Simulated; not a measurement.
Reactions of C$_{3}$H$_{9}$ClOSi (`CC[SiH](Cl)OC`).

Program: an electronic-structure code. Geometries: PBE0-D4/def2-TZVP. ΔE: electronic, gas phase. CBS: MP2 limit from def2 TZ/QZ plus the TZ coupled-cluster correction, frozen cores. This one scheme is used for every species. Functionals use def2-TZVPP. Elements past krypton have def2 core potentials. For I outer-core shells are correlated without core-valence functions, which leaves a few kJ/mol of doubt a bond. Each species was taken in one conformer, which may not be the lowest.

```csv
reaction,PBE-D4 (eV),MP2/CBS(def2) (eV),ωB97M-V (eV),HF/CBS(def2) (eV),CCSD(T)/CBS(def2) (eV)
`CC[SiH](Cl)OC` + `FI` → `CO[SiH](Cl)I` + `CCF`,-1.56,-1.80,-1.61,-1.84,-1.65
`CC[SiH](Cl)OC` + HCl → `CO[SiH](Cl)Cl` + `CC`,-1.04,-1.11,-1.07,-1.20,-1.06
`CC[SiH](Cl)OC` + `O[SiH3]` → `CO[SiH](Cl)O[SiH3]` + `CC`,-1.20,-1.34,-1.32,-1.62,-1.35
`CC[SiH](Cl)OC` + `C[S][Al]([F])[SiH3]` → `CO[SiH](Cl)SC` + `C[CH2][Al]([F])[SiH3]`,0.62,0.66,0.65,0.72,0.67
`CC[SiH](Cl)OC` + `C=CCC` → `CC/C=C/CC` + `CO[SiH2]Cl`,0.37,0.37,0.40,0.30,0.37
`CC[SiH](Cl)OC` + CH₃NH₂ → `CN[SiH](Cl)OC` + `CC`,-0.65,-0.72,-0.70,-0.82,-0.71
`CC[SiH](Cl)OC` + `CC(=O)O[SiH3]` → `CC[SiH](Cl)O[SiH3]` + `COC(C)=O`,-0.32,-0.37,-0.34,-0.41,-0.36
`CC[SiH](Cl)OC` + `NB(Cl)Cl` → `CNB(Cl)Cl` + `CO[SiH](C)Cl`,0.21,0.25,0.24,0.22,0.23
`CC[SiH](Cl)OC` + `CCCCCCC` → `CCCCCCCCC` + `CO[SiH2]Cl`,0.62,0.59,0.60,0.62,0.58
`CC[SiH](Cl)OC` + `F[C]1(S)[NH][AlH]1` → `CS[C]1(F)[NH][AlH]1` + `CO[SiH](C)Cl`,-0.07,-0.10,-0.07,-0.03,-0.06
```

Largest T1 diagnostic: 0.015, for `F[C]1(S)[NH][AlH]1`.

Wall-clock times of runs on species here (2 to 29 atoms): PBE-D4/def2-TZVPP single point (27 runs), 0.25 to 16 s each on 2 to 4 threads, plus one NVIDIA H100 GPU for 8 of the runs; PBE0-D4/def2-TZVP vibrational analysis (18 runs), 1.5 s to 5.3 min each on 2 to 4 threads, plus one NVIDIA H100 GPU for one of the runs. They ran on various AMD EPYC, Arm Neoverse and Intel Xeon processors (where recorded). Some hosts and some GPUs were shared, and the program was a development build.
